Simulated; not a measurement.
## Molecular dynamics of Al$_{16}$HO$_{2}$

Input file:

```yaml
accuracy: low
crystal:
  lattice:
    - [5.727565, 0.0, 0.0]
    - [0.0, 5.727565, 0.0]
    - [0.0, 0.0, 21.075]
  atoms:
    - { symbol: Al, position: [0.25, 0.25, 0.0474496] }
    - { symbol: Al, position: [0.75, 0.25, 0.0474496] }
    - { symbol: Al, position: [0.25, 0.75, 0.0474496] }
    - { symbol: Al, position: [0.75, 0.75, 0.0474496] }
    - { symbol: Al, position: [0.0, 0.0, 0.143535] }
    - { symbol: Al, position: [0.5, 0.0, 0.143535] }
    - { symbol: Al, position: [0.0, 0.5, 0.143535] }
    - { symbol: Al, position: [0.5, 0.5, 0.143535] }
    - { symbol: Al, position: [0.25, 0.25, 0.2396204] }
    - { symbol: Al, position: [0.75, 0.25, 0.2396204] }
    - { symbol: Al, position: [0.25, 0.75, 0.2396204] }
    - { symbol: Al, position: [0.75, 0.75, 0.2396204] }
    - { symbol: Al, position: [0.0, 0.0, 0.3357058] }
    - { symbol: Al, position: [0.5, 0.0, 0.3357058] }
    - { symbol: Al, position: [0.0, 0.5, 0.3357058] }
    - { symbol: Al, position: [0.5, 0.5, 0.3357058] }
    - { symbol: O, position: [0.1771455, 0.6608471, 0.5172219] }
    - { symbol: O, position: [0.0055415, 0.693022, 0.5646715] }
    - { symbol: H, position: [-0.1317417, 0.718762, 0.5409467] }
basis:
  ecutwfc: 420.0
kpoints:
  mp_grid: { grid: [3, 3, 1] }
hamiltonian:
  xc: pbe
scf:
  occupations: { method: fermi_dirac, width: 0.15 }
  lower_state_search: "off"
md:
  timestep: 0.5
  n_steps: 150
  ensemble: nve
  initial_velocities: zero
  seed: 847424
  initial_site_velocities:
    - { site: 16, velocity: [0.010129, 0.0, -0.027828] }
    - { site: 17, velocity: [0.010129, 0.0, -0.027828] }
    - { site: 18, velocity: [0.010129, 0.0, -0.027828] }
  constraints: [{ sites: [0, 1, 2, 3] }]
```

Command:

```bash
$ dft run input.yaml --threads 1 --pin off --max-ram 3072MiB --backend cpu --events-out ev --progress --plain --runs-dir out
```

It starts from an unrelaxed structure (largest force component 2.66 eV/Å).

Output, in part (step lines):

```
md step     0: t =     0.00 fs  T =   773.6 K  F+E_penalty+E_count = -9742.33671893 eV  E_kin = 1.500024 eV  conserved = -9740.83669449 eV  (17 SCF iters)
md step     1: t =     0.50 fs  T =   777.3 K  F+E_penalty+E_count = -9742.34389740 eV  E_kin = 1.507032 eV  conserved = -9740.83686533 eV  (9 SCF iters)
md step     2: t =     1.00 fs  T =   784.6 K  F+E_penalty+E_count = -9742.35858337 eV  E_kin = 1.521324 eV  conserved = -9740.83725895 eV  (9 SCF iters)
md step     3: t =     1.50 fs  T =   792.8 K  F+E_penalty+E_count = -9742.37470780 eV  E_kin = 1.537077 eV  conserved = -9740.83763088 eV  (9 SCF iters)
md step     4: t =     2.00 fs  T =   798.7 K  F+E_penalty+E_count = -9742.38637857 eV  E_kin = 1.548582 eV  conserved = -9740.83779642 eV  (9 SCF iters)
md step     5: t =     2.50 fs  T =   801.0 K  F+E_penalty+E_count = -9742.39074408 eV  E_kin = 1.553021 eV  conserved = -9740.83772304 eV  (6 SCF iters)
md step     6: t =     3.00 fs  T =   800.0 K  F+E_penalty+E_count = -9742.38863350 eV  E_kin = 1.551141 eV  conserved = -9740.83749288 eV  (4 SCF iters)
md step     7: t =     3.50 fs  T =   797.5 K  F+E_penalty+E_count = -9742.38340642 eV  E_kin = 1.546184 eV  conserved = -9740.83722212 eV  (4 SCF iters)
[... lines left out ...]
md step   150: t =    75.00 fs  T =  1920.7 K  F+E_penalty+E_count = -9744.56142112 eV  E_kin = 3.724019 eV  conserved = -9740.83740176 eV  (8 SCF iters)
```

The steps, from the saved trajectory:

| time (fs) | T (K) | potential energy less start (eV) | conserved less start (meV/atom) |
| --- | --- | --- | --- |
| 0.0 | 774 | 0.000 | 0.00 |
| 2.5 | 801 | -0.054 | -0.05 |
| 5.0 | 799 | -0.049 | -0.01 |
| 7.5 | 830 | -0.111 | -0.06 |
| 10.0 | 822 | -0.095 | -0.01 |
| 12.5 | 835 | -0.121 | -0.04 |
| 15.0 | 825 | -0.100 | -0.01 |
| 17.5 | 851 | -0.151 | -0.05 |
| 20.0 | 861 | -0.170 | -0.02 |
| 22.5 | 893 | -0.231 | -0.04 |
| 25.0 | 902 | -0.249 | -0.02 |
| 27.5 | 922 | -0.288 | -0.05 |
| 30.0 | 930 | -0.303 | -0.04 |
| 32.5 | 944 | -0.331 | -0.02 |
| 35.0 | 973 | -0.388 | -0.03 |
| 37.5 | 1002 | -0.443 | -0.02 |
| 40.0 | 1053 | -0.542 | -0.06 |
| 42.5 | 1078 | -0.590 | -0.01 |
| 45.0 | 1135 | -0.702 | -0.05 |
| 47.5 | 1166 | -0.760 | 0.00 |
| 50.0 | 1239 | -0.903 | -0.05 |
| 52.5 | 1293 | -1.007 | -0.01 |
| 55.0 | 1399 | -1.214 | -0.06 |
| 57.5 | 1479 | -1.368 | -0.01 |
| 60.0 | 1593 | -1.589 | -0.05 |
| 62.5 | 1673 | -1.744 | -0.02 |
| 65.0 | 1767 | -1.927 | -0.06 |
| 67.5 | 1831 | -2.050 | -0.04 |
| 70.0 | 1886 | -2.157 | -0.04 |
| 72.5 | 1922 | -2.228 | -0.05 |
| 75.0 | 1921 | -2.225 | -0.04 |

All steps were run. The conserved energy stayed within 0.074 meV per atom of its start (net change -0.037 meV per atom), so the integration is sound. A run of 0.075 ps of so small a system gives no equilibrium averages. Limits of this set-up: coarse k mesh, slab without dipole correction, odd electron count without spin, low accuracy level.

Mean squared displacements from the first frame to the last: Al 0.00 Å², O 6.96 Å², H 3.48 Å².

Last frame:

```xyz
19
Lattice="5.7276 0.0000 0.0000 0.0000 5.7276 0.0000 0.0000 0.0000 21.0750" Properties=species:S:1:pos:R:3
Al 1.432 1.432 1.000
Al 4.296 1.432 1.000
Al 1.432 4.296 1.000
Al 4.296 4.296 1.000
Al 0.010 -0.006 2.968
Al 2.854 -0.003 2.970
Al 0.003 2.870 2.975
Al 2.853 2.873 2.967
Al 1.426 1.437 5.119
Al 4.298 1.440 5.097
Al 1.428 4.290 5.133
Al 4.303 4.289 5.108
Al 0.005 0.014 7.082
Al 2.870 -0.009 7.097
Al 0.079 2.903 7.251
Al 2.895 2.855 7.136
O 1.343 3.823 8.006
O 1.017 3.867 9.788
H 0.079 3.994 9.737
```

The run took 26 min on 1 thread of Arm Neoverse V1 (shared host), peak memory 0.87 GiB.
